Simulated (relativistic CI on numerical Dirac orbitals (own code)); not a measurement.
## Sensitivity of the levels of Ac⁶⁹⁺ to α and to the nuclear radius

Method of calculation: Dirac-Coulomb-Breit CI, KLI orbitals optimised for each configuration, derivatives by finite differences, unscaled Slater integrals, QED left out (own radial code, finite nucleus).

CI space (outside the closed core [Ne]): 3s2 3p6 3d2, 3s2 3p5 3d3, 3s2 3p4 3d4, 3s 3p6 3d3, 3s 3p5 3d4, 3s2 3p6 3d 4s, 3s2 3p6 3d 4p, 3s2 3p6 4s2. Levels of other configurations are missing.

With x = (α/α₀)² − 1 an excitation energy changes as ω = ω₀ + qx; K = 2q/ω₀ is the relative enhancement. Terms are leading LS components, so labels can repeat. The field-shift factor is F = δν/δ⟨r²⟩ for the transition from the lowest level.

Lowest level 3s2 3p6 3d2 3F_2.

```csv
Level,ω₀ (cm⁻¹),q (cm⁻¹),K,F (GHz/fm²)
3s2 3p6 3d2 3P_0,249782,31890,0.255,2.72
3s2 3p6 3d2 3F_3,1411466,1.488e+06,2.11,84.8
3s2 3p6 3d2 3P_2,1517653,1.491e+06,1.97,83
3s2 3p6 3d2 1G_4,1554375,1.482e+06,1.91,86
3s2 3p6 3d2 3P_1,1574423,1.51e+06,1.92,83.3
3s2 3p5 3d3 3D°_2,2877462,255600,0.178,60
3s2 3p6 3d2 3F_4,2903714,2.973e+06,2.05,169
3s2 3p5 3d3 5D°_1,2944600,284900,0.193,60.4
3s2 3p5 3d3 3P°_0,2973329,270700,0.182,57
3s2 3p5 3d3 3F°_3,2982175,245300,0.165,62.5
3s2 3p6 3d2 1D_2,2994194,2.991e+06,2,168
3s2 3p6 3d2 1S_0,3237021,3.002e+06,1.85,174
3s2 3p5 3d3 5F°_3,4187476,1.726e+06,0.824,149
3s2 3p5 3d3 5G°_4,4247014,1.718e+06,0.809,153
3s2 3p5 3d3 5S°_2,4262024,1.73e+06,0.812,146
3s2 3p5 3d3 5D°_2,4298252,1.751e+06,0.815,144
3s2 3p5 3d3 5D°_1,4308273,1.742e+06,0.809,136
3s2 3p5 3d3 3H°_6,4326346,1.676e+06,0.775,158
3s2 3p5 3d3 3G°_5,4329098,1.702e+06,0.786,156
3s2 3p5 3d3 5D°_0,4335443,1.735e+06,0.8,138
3s2 3p5 3d3 3G°_3,4336242,1.726e+06,0.796,142
3s2 3p5 3d3 3F°_4,4343111,1.714e+06,0.789,142
3s2 3p5 3d3 3G°_4,4408382,1.714e+06,0.778,147
```

At this charge energies of transitions that change n are usually good to better than 1 %, and those within a shell (Δn = 0) to a few per cent.
